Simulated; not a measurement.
Results of a calculation; reference values are marked as such.
Problem. These are the eigenvalues of the occupied orbitals of an atom or ion with whole-number occupations (eV). Level of theory: scalar-relativistic Kohn-Sham, PBE, spin-polarised, spherical densities, point nucleus (a radial shooting solver on a logarithmic mesh with Libxc functionals).

1s down: -132437.1
1s up: -132437.1
2s up: -25329.05
2s down: -25329.03
2p up: -20604.60
2p down: -20604.57
3s up: -6551.876
3s down: -6551.014
3p up: -5258.166
3p down: -5257.252
3d up: -4234.442
3d down: -4233.725
4s up: -1768.678
4s down: -1768.131
4p up: -1347.403
4p down: -1346.954
4d up: -957.8719
4d down: -957.3683
4f up: -556.7303
4f down: -555.9109
5s up: -452.7388
5s down: -450.0494
5p up: -319.3112
5p down: -315.8358
5d up: -187.7916
5d down: -183.7038
6s up: -115.0915
6s down: -111.5418
6p up: -80.1646
6p down: -77.6051
5f up: -66.2793

Which element is it, and in what charge state? The configuration may be excited. Open shells, if any, are filled with parallel spins first.

Solution. Z = 97, berkelium, charge +5: Bk5+ in [Rn] 5f6. The list shows which subshells hold electrons but not how many an open one holds; the 1s level, -4867 hartree, gives Z - s = 98.7 by -(Z - s)^2/2, which with screening and relativity narrows Z to a few neighbours, and the depths of the outer levels then fix element, charge and occupations together.

Cost: the calculation behind this took 0.35 s (wall time) on one thread (processor not recorded).
